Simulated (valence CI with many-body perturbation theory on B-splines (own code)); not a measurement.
**Forbidden lines of Cf32+**

Level of theory: relativistic CI+MBPT: six valence electrons over a frozen Dirac-Fock core [Kr] 4d10 4f14, radial functions for each j: 9 s, 9 p, 8 d, 6 f, 3 g, 1 h, with the one-electron correlation potential Σ1, the two-electron term Σ2, the three-electron term Σ3, Breit, model QED; selected CI, second order for the rest, scaled by the run's own slope (own B-spline code, finite nucleus).

The last digits are not significant, and no measured levels were compared; by estimate large intervals hold to a few tenths of a per cent, small ones and those within an open d or f shell to about a per cent. Among the levels kept, up to 320 cm⁻¹ of a level comes from second order outside the variational space, and about a tenth of that is noise between levels of different J, which matters for small intervals. The list stops below the first excitations out of the core.

Lines 1 to 11 of 11 in falling wavelength, among levels below 215.53 eV, chosen from the decays that carry over 1 % of a level's rate. Wavelengths and rates use the calculated energies. Electric multipoles are in the length gauge, E1 and E2 with the static RPA response of the core. S is in atomic units (e²a₀⁴ for E2 and M2, e²a₀⁶ for E3), for M1 in squared Bohr magnetons. Weak lines are less certain than strong ones. Lines between different terms over intervals too small for the method are left out, as are lines whose strength nearly cancels. The highest levels of a list are the least certain.

Levels are named by their leading jj configuration (3d3/2^4 stands for four electrons in 3d with j = 3/2), which in mixed levels can hold well under half, so a name can repeat and another be missing.

| λ vac (nm) | Upper | Lower | Type | A (s⁻¹) | S (a.u.) |
| --- | --- | --- | --- | --- | --- |
| 202.5 | (5s^2 5p1/2^2 5p3/2^2) J=0 | (5s^2 5p1/2^2 5p3/2^2) J=2 | E2 | 4.31e+00 | 1.31e-01 |
| 73.10 | (5s^2 5p1/2^2 5p3/2 5d5/2) J=4 | (5s^2 5p1/2^2 5p3/2 5d3/2) J=3 | M1 | 3.03e+04 | 3.94e+00 |
| 12.73 | (5s^2 5p1/2 5p3/2^3) J=1 | (5s^2 5p1/2^2 5p3/2^2) J=0 | M1 | 2.89e+06 | 6.64e-01 |
| 12.36 | (5s^2 5p1/2 5p3/2^3) J=2 | (5s^2 5p1/2^2 5p3/2^2) J=0 | E2 | 4.08e+05 | 5.25e-02 |
| 11.98 | (5s^2 5p1/2 5p3/2^3) J=1 | (5s^2 5p1/2^2 5p3/2^2) J=2 | M1 | 8.32e+06 | 1.59e+00 |
| 11.98 | (5s^2 5p1/2 5p3/2^3) J=1 | (5s^2 5p1/2^2 5p3/2^2) J=2 | E2 | 1.20e+06 | 7.93e-02 |
| 11.70 | (5s^2 5p3/2^4) J=0 | (5s^2 5p1/2 5p3/2^3) J=2 | E2 | 5.46e+06 | 1.07e-01 |
| 11.65 | (5s^2 5p1/2 5p3/2^3) J=2 | (5s^2 5p1/2^2 5p3/2^2) J=2 | M1 | 5.12e+06 | 1.50e+00 |
| 11.65 | (5s^2 5p1/2 5p3/2^3) J=2 | (5s^2 5p1/2^2 5p3/2^2) J=2 | E2 | 1.82e+06 | 1.74e-01 |
| 11.38 | (5s^2 5p3/2^4) J=0 | (5s^2 5p1/2 5p3/2^3) J=1 | M1 | 2.17e+07 | 1.19e+00 |
| 8.781 | (5s^2 5p1/2^2 5p3/2 5d5/2) J=4 | (5s^2 5p1/2^2 5p3/2^2) J=2 | M2 | 5.44e+03 | 2.28e-04 |

The calculation behind this took 7 min of wall time on one thread of Intel Xeon at 2.3 GHz. The host was shared, so the time is rough.
